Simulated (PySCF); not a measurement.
Geometry (Å), X unknown:
| atom | x | y | z |
| --- | --- | --- | --- |
| X1 | 0.01 | -0.01 | -0.48 |
| C2 | -0.03 | 0.01 | 1.79 |
| H3 | 0.96 | 0.25 | 2.20 |
| H4 | -0.33 | -0.97 | 2.19 |
| H5 | -0.74 | 0.76 | 2.16 |
| C6 | 0.02 | -0.01 | -2.44 |
| O7 | 0.02 | 0.00 | -3.58 |
| C8 | 1.98 | -0.01 | -0.30 |
| O9 | 3.11 | -0.01 | -0.14 |
| C10 | -1.97 | -0.02 | -0.31 |
| O11 | -3.10 | -0.03 | -0.15 |
| C12 | 0.00 | 1.96 | -0.30 |
| O13 | 0.00 | 3.09 | -0.14 |
| C14 | 0.01 | -1.99 | -0.31 |
| O15 | 0.01 | -3.12 | -0.16 |

Total charge 0, multiplicity 1, PBE0-D3(BJ)/def2-SVP geometry.

GIAO shieldings of the other atoms, PBE0, x2c-TZVPall-2c with free s on X and pcSseg-1 elsewhere, two-component X2C with screened spin–orbit coupling, gas phase (PySCF).

```
         atoms  spin-free (ppm)  with spin–orbit (ppm)
            O7            -79.4                  -79.1
O9/O11/O13/O15            -94.0                  -93.0
            C2            206.1                  212.2
            C6            -30.2                  -22.0
C8/C10/C12/C14            -36.9                  -29.0
      H3/H4/H5            31.63                  31.54
```

The difference holds spin–orbit coupling.

Q: What is X, and roughly what is its own shielding with spin–orbit coupling?

A: X is technetium (Tc); σ = 1270 ppm at X1. The compound is SMILES [CH3][Tc](<-[C-]#[O+])(<-[C-]#[O+])(<-[C-]#[O+])(<-[C-]#[O+])<-[C-]#[O+], C6H3O5Tc.

Time and hardware: of two timed runs behind this (inputs of 15 atoms), the shorter needed 3.5 min of wall time and the longer 14 min, on one thread of Arm Neoverse V2. The hosts were shared with other jobs.
